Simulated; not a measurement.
A single point on `C#CN(C)[SiH3]`.

```yaml
crystal:
  periodic: [false, false, false]
  atoms:
    - {symbol: C, position_ang: [-0.174343, 2.324676, 0.968789]}
    - {symbol: C, position_ang: [-0.162502, 1.210149, 0.512919]}
    - {symbol: N, position_ang: [-0.147744, -0.023292, -0.000526]}
    - {symbol: C, position_ang: [-0.806470, -1.067738, 0.775972]}
    - {symbol: Si, position_ang: [0.914449, -0.366506, -1.340042]}
    - {symbol: H, position_ang: [-0.191206, 3.311481, 1.362463]}
    - {symbol: H, position_ang: [-0.287710, -1.255843, 1.720943]}
    - {symbol: H, position_ang: [-0.822383, -1.990610, 0.194718]}
    - {symbol: H, position_ang: [-1.836559, -0.777781, 0.994565]}
    - {symbol: H, position_ang: [0.853797, 0.772850, -2.283876]}
    - {symbol: H, position_ang: [0.412415, -1.619552, -1.958511]}
    - {symbol: H, position_ang: [2.325154, -0.573134, -0.913411]}
basis:
  gaussian: {orbitals: def2-TZVPP}
hamiltonian: {xc: pbe}
correlation: {method: rpa}
```

```sh
$ dft run in.yaml --threads 4 --pin off --events-out ev --progress --plain --max-ram 10444MiB
```

Shortened log:

```
Functional definition: PBE
1543 factors; integrals over basis functions are off by at most 9.5e-4 eV
mean field evaluation 1: about -12569.8494 eV, gradient 7.3e1 eV
mean field evaluation 2: about -12569.8388 eV, gradient 7.3e1 eV
mean field evaluation 4: about -12580.5472 eV, gradient 2.9e1 eV
mean field evaluation 8: about -12582.4264 eV, gradient 4.7e-1 eV
mean field evaluation 16: about -12582.4268 eV, gradient 3.1e-4 eV
mean field -12582.42684680 eV, -462.3956579447 hartree, gradient 4.2e-6 eV, S^2 0.000000; 0 other end points of the search recorded, 0 dependent functions left out
9 core orbitals not correlated: weight in the atoms' cores, before any rotation towards them, 1.000 or more for the frozen orbitals, at most 0.000 for the correlated occupied ones
reference -12544.97436597 eV, -461.0193046604 hartree; 14, 14 occupied and 241, 241 virtual orbitals, 1543 factors
Total energy: -12581.81382406 eV, -462.3731297745 hartree
```

Run time 4.9 s (4 threads of an AMD EPYC 7R13 on a shared host); peak host memory 0.66 GiB.
